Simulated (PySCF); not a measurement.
# TeAt and its ions

r²SCAN; Te def2-SVP with ECP28, At def2-SVP with ECP60; scalar-relativistic core potentials (PySCF 2.14). Neutral (UKS): doublet (π ↑), Re = 2.775 Å, ωe = 185 cm⁻¹, De = 1.98 eV, HOMO -5.25 eV, LUMO -4.85 eV.

TeAt⁺ (UKS): triplet (π ↑↑), Re = 2.683 Å, ωe = 213 cm⁻¹. The energies at the minima are -530.73125 hartree for TeAt and -530.43665 for TeAt⁺.

(1) Work out the adiabatic ionisation energy, without and with harmonic zero-point energies (1 hartree = 27.2114 eV, 1 eV = 8065.5 cm⁻¹), and the change of the bond length.

Spin–orbit coupling is left out, which matters for elements this heavy, above all for dissociation energies. States were picked by a PBE0 search and need not be the measured ground states.

Answers

(1) At r²SCAN: 0.29460 hartree = 8.016 eV between the minima; the zero-point term (213.0 − 185.0)/2 cm⁻¹ = +0.002 eV makes it 8.018 eV. Re changes by -9.2 pm against the neutral. The electron leaves a π orbital, and the shorter bond of the ion fits an antibonding orbital, or a change in how ionic the bond is.
